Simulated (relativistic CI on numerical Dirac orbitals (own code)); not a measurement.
## Energy levels of Cm XXVII

Method of calculation: Dirac-Coulomb-Breit CI, orbitals from a KLI potential per configuration, a model potential for QED, unscaled Slater integrals (own radial code, finite nucleus).

CI space (outside the closed core [Kr] 4d10 4f14): 5s2 5p6 5d2, 5s2 5p6 5d 5f, 5s2 5p5 5d3, 5s2 5p6 5d 6s, 5s2 5p6 5d 5g, 5s 5p6 5d3, 5s2 5p5 5d2 5f, 5s2 5p6 5d 6p, 5s2 5p6 5f 6s, 5s2 5p5 5d2 5g, 5s 5p6 5d2 5f, 5s2 5p6 5f2, 5s2 5p5 5f3, 5s2 5p6 6s2, 5s2 5p5 5f 6s2. Double excitations out of closed p, d and f shells are left out; levels of such configurations are missing from the list, as are those of other unlisted configurations, and high levels can miss mixing partners. These lack a partner that the ground configuration has and come out too high: 5s2 5p5 5d2 5g, 5s 5p6 5d2 5f.

The lowest level is 5s2 5p6 5d2 3F_2, with 74 % of that term; Hund's rules for 5s2 5p6 5d2 give 3F with J = 2, in agreement.

| No. | Configuration | Term | J | E (cm⁻¹) | % | Lifetime (s) |
| --- | --- | --- | --- | --- | --- | --- |
| 1 | 5s2 5p6 5d2 | 3F | 2 | 0 | 74 |  |
| 2 | 5s2 5p6 5d2 | 3P | 0 | 44233 | 73 | 2.94e-01 |
| 3 | 5s2 5p6 5d2 | 3F | 3 | 111459 | 99 | 3.79e-05 |
| 4 | 5s2 5p6 5d2 | 3P | 2 | 131544 | 49 | 7.51e-05 |
| 5 | 5s2 5p6 5d2 | 3P | 1 | 138268 | 99 | 7.83e-05 |
| 6 | 5s2 5p6 5d2 | 1G | 4 | 138598 | 67 | 5.97e-03 |
| 7 | 5s2 5p6 5d2 | 3F | 4 | 239744 | 67 | 2.76e-05 |
| 8 | 5s2 5p6 5d2 | 3P | 2 | 254620 | 47 | 2.55e-05 |
| 9 | 5s2 5p6 5d2 | 1S | 0 | 307306 | 73 | 1.42e-05 |
| 10 | 5p5 5d3(2D) | 3D° | 2 | 906993 | 26 | 3.13e-10 |
| 11 | 5p5 5d3(4F) | 5D° | 1 | 915976 | 32 | 2.50e-10 |
| 12 | 5p5 5d3(4F) | 5D° | 0 | 925313 | 58 | 2.06e-09 |
| 13 | 5p5 5d3(2D) | 3F° | 3 | 934334 | 24 | 6.35e-10 |
| 14 | 5p5 5d3(4F) | 5F° | 3 | 996984 | 35 | 4.76e-10 |
| 15 | 5p5 5d3(4P) | 5S° | 2 | 1008399 | 33 | 2.60e-10 |
| 16 | 5p5 5d3(4F) | 5G° | 4 | 1010617 | 31 | 5.77e-10 |
| 17 | 5p5 5d3(2G) | 3F° | 2 | 1021588 | 41 | 2.19e-10 |
| 18 | 5p5 5d3(4F) | 5D° | 1 | 1026200 | 40 | 1.33e-10 |
| 19 | 5p5 5d3(2F) | 3G° | 5 | 1029912 | 29 | 2.72e-10 |
| 20 | 5p5 5d3(2H) | 3G° | 3 | 1032734 | 44 | 2.51e-10 |
| 21 | 5p5 5d3(2G) | 3F° | 4 | 1033766 | 32 | 4.16e-10 |
| 22 | 5p5 5d3(4P) | 3P° | 0 | 1034036 | 43 | 3.50e-10 |
| 23 | 5p5 5d3(2G) | 3H° | 6 | 1036574 | 45 | 1.43e-02 |
| 24 | 5p5 5d3(4F) | 3G° | 4 | 1051752 | 30 | 1.04e-09 |
| 25 | 5p5 5d3(4P) | 3D° | 2 | 1055262 | 31 | 4.87e-10 |
| 26 | 5p5 5d3(2P) | 3S° | 1 | 1055497 | 34 | 1.24e-10 |
| 27 | 5p5 5d3(4F) | 3G° | 3 | 1056383 | 25 | 4.30e-10 |
| 28 | 5p5 5d3(2G) | 3G° | 5 | 1074879 | 32 | 1.08e-09 |
| 29 | 5p5 5d3(4P) | 5D° | 4 | 1085457 | 32 | 1.57e-08 |
| 30 | 5p5 5d3(4P) | 3P° | 2 | 1095722 | 36 | 1.63e-10 |

Energies count from the lowest computed level; ° marks odd parity; lifetimes are radiative, by E1, M1, E2, M2, E3 decay to levels of this space only. Percentages are summed over parent terms; the parents shown are those of the largest component, closed shells are left out there.

The mean weight of the leading LS term, summed over parents, in these 30 levels is 46 %, and that of the leading jj configuration (from the same eigenvectors) 95 %, so jj coupling describes them better and the LS labels are nominal.

At this charge energies of transitions that change n are usually good to better than 1 %, and those within a shell (Δn = 0) to a few per cent. Terms inside the open d or f shell come out 10 to 20 % too wide with unscaled integrals.

LS names give the leading component of a level, which can be under half, so a name can repeat, a term be missing and a line seem to break the LS rules.

Cost: the calculation behind this took 1.9 s (wall time) on one thread of Arm Neoverse V1. The host was shared with other jobs, which can slow a run.
